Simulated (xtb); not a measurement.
Input for xtb:
```
$ xtb mol.xyz --gfn 2 --chrg 1 --opt vtight --json

# file mol.xyz
4

O      1.70561854    -0.23220879    -0.05705762
C      0.61658176     0.01092370    -0.18520495
S     -0.84280104     0.46678935    -0.45379956
H     -1.35921200    -0.24640353     0.62084615
```

What does this run give for the total energy at the end of the optimisation, HOMO-LUMO gap?


The total energy at the end of the optimisation is -9.4271 Eh. The HOMO-LUMO gap is 3.47 eV.
